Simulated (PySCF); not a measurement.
methylenecyclopropane (C₄H₆), singlet, geometry from GFN2-xTB. Base run: HF/6-31G* (PySCF).

Input for PySCF:
```python
from pyscf import gto, scf

mol = gto.M(
    atom='''
C    -0.001293   -0.002752    0.320815
C     0.004760   -0.750843   -0.937433
C     0.002744    0.766812   -0.924425
C    -0.006562   -0.013963    1.627915
H    -0.897060   -1.263299   -1.242085
H     0.910337   -1.260961   -1.234780
H     0.906956    1.284356   -1.212962
H    -0.900441    1.282018   -1.220268
H    -0.007627   -0.936362    2.186569
H    -0.010064    0.898719    2.202298
''',
    basis='6-31g*',
    charge=0,
    spin=0,
    verbose=4,
)

mf = scf.RHF(mol)
mf.kernel()
mo_i, mo_e, stable_i, stable_e = mf.stability(internal=True, external=True, return_status=True, nroots=6, tol=1e-6)
print('internally stable:', stable_i, ' externally stable:', stable_e)
if not stable_e:
    umf = mf.to_uhf() if not hasattr(mf, 'xc') else mf.to_uks()
    umf.scf_summary = {}
    umf.kernel(umf.make_rdm1(mo_e, umf.mo_occ))
mf.analyze()
```

The bond that is stretched is that between atoms 7 and 3. A test that says stable can miss a lower solution.

The base run was repeated with changes; each row names its change, and settings that it needs were set with it.

```json
[
 {"change": "base", "ΔE vs base (eV)": "0.00", "<S^2>": "0.000", "E after following the instability (Eh)": "-", "<S^2> there": "-", "HOMO-LUMO gap (eV)": "14.52", "stability test says": "stable"},
 {"change": "bond × 1.25", "ΔE vs base (eV)": "0.88", "<S^2>": "0.000", "E after following the instability (Eh)": "-", "<S^2> there": "-", "HOMO-LUMO gap (eV)": "14.05", "stability test says": "stable"},
 {"change": "bond × 1.5", "ΔE vs base (eV)": "2.32", "<S^2>": "0.000", "E after following the instability (Eh)": "-154.80133", "<S^2> there": "0.09", "HOMO-LUMO gap (eV)": "13.03", "stability test says": "external instability"},
 {"change": "bond × 1.8", "ΔE vs base (eV)": "3.95", "<S^2>": "0.000", "E after following the instability (Eh)": "-154.76366", "<S^2> there": "0.76", "HOMO-LUMO gap (eV)": "11.31", "stability test says": "external instability"},
 {"change": "bond × 2.2", "ΔE vs base (eV)": "5.69", "<S^2>": "0.000", "E after following the instability (Eh)": "-154.74948", "<S^2> there": "1.05", "HOMO-LUMO gap (eV)": "8.89", "stability test says": "external instability"},
 {"change": "bond × 3.0", "ΔE vs base (eV)": "7.93", "<S^2>": "0.000", "E after following the instability (Eh)": "-154.74529", "<S^2> there": "1.15", "HOMO-LUMO gap (eV)": "5.56", "stability test says": "external instability"}
]
```

Where a bond breaks into two radicals, a solution with restricted orbitals usually stops being the lowest and lies too high; an unrestricted one lies lower at the price of spin contamination, which <S^2> shows.
